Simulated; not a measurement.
Reactions of C$_{3}$H$_{6}$ClF (`CC(Cl)CF`).

Gas-phase electronic energies from the program, PBE0-D4/def2-TZVP geometries. CCSD(T)/CBS adds triple-zeta CCSD(T) − MP2 to the extrapolated MP2 energy (def2 sets, frozen cores). This one scheme is used for every species. DFT in def2-TZVPP. B3LYP here is the variant with VWN-RPA as its local correlation; programs differ in this. def2 core potentials past Kr. For I, Sc outer-core shells are correlated without core-valence functions, which leaves a few kJ/mol of doubt a bond. Scalar relativity is left out up to krypton. Each species was taken in one conformer, which may not be the lowest.

```json
{"reaction": "`CC(Cl)CF` + `[OH][Sc]([F])[F]` → `C[O][Sc]([F])[F]` + `FCCCl`", "MP2/CBS(def2) (kJ/mol)": "72", "CCSD/CBS(def2) (kJ/mol)": "64", "B3LYP-D4 (kJ/mol)": "55", "CCSD(T)/CBS(def2) (kJ/mol)": "65"}
{"reaction": "`CC(Cl)CF` + `N=CF` → `F/C=N\\CF` + `CCCl`", "MP2/CBS(def2) (kJ/mol)": "30", "CCSD/CBS(def2) (kJ/mol)": "28", "B3LYP-D4 (kJ/mol)": "16", "CCSD(T)/CBS(def2) (kJ/mol)": "28"}
{"reaction": "`CC(Cl)CF` + HI → `CC(Cl)I` + fluoromethane", "MP2/CBS(def2) (kJ/mol)": "20", "CCSD/CBS(def2) (kJ/mol)": "33", "B3LYP-D4 (kJ/mol)": "30", "CCSD(T)/CBS(def2) (kJ/mol)": "29"}
{"reaction": "`CC(Cl)CF` + `OB[SiH3]` → `FCOB[SiH3]` + `CCCl`", "MP2/CBS(def2) (kJ/mol)": "43", "CCSD/CBS(def2) (kJ/mol)": "37", "B3LYP-D4 (kJ/mol)": "30", "CCSD(T)/CBS(def2) (kJ/mol)": "38"}
{"reaction": "`CC(Cl)CF` + H–F → `CC(F)Cl` + fluoromethane", "MP2/CBS(def2) (kJ/mol)": "64", "CCSD/CBS(def2) (kJ/mol)": "53", "B3LYP-D4 (kJ/mol)": "37", "CCSD(T)/CBS(def2) (kJ/mol)": "55"}
{"reaction": "`CC(Cl)CF` + CH₄ → `CC(C)CF` + HCl", "MP2/CBS(def2) (kJ/mol)": "-6", "CCSD/CBS(def2) (kJ/mol)": "-9", "B3LYP-D4 (kJ/mol)": "-3", "CCSD(T)/CBS(def2) (kJ/mol)": "-8"}
{"reaction": "`CC(Cl)CF` + `CCCS` → `CCCSC` + `FCCCl`", "MP2/CBS(def2) (kJ/mol)": "18", "CCSD/CBS(def2) (kJ/mol)": "19", "B3LYP-D4 (kJ/mol)": "16", "CCSD(T)/CBS(def2) (kJ/mol)": "19"}
```

Largest T1 diagnostic: 0.017, for `[OH][Sc]([F])[F]`.

Wall times of runs on species here (2 to 15 atoms): PBE0-D4/def2-TZVPP single point (19 runs), 0.15 to 4.6 s each on 2 to 4 threads; B3LYP-D4/def2-TZVPP single point (19 runs), 0.25 to 7.5 s each on 2 to 4 threads; CCSD(T)/def2-TZVPP single point (19 runs), 0.25 s to 4.8 min each on 2 to 4 threads, plus one NVIDIA H100 GPU for one of the runs; PBE0-D4/def2-TZVP vibrational analysis (17 runs), 1.2 s to 4.7 min each on 2 to 4 threads. They ran on various AMD EPYC, Arm Neoverse and Intel Xeon processors (where recorded). Some hosts and some GPUs were shared, so the times are rough. The program was a development build.
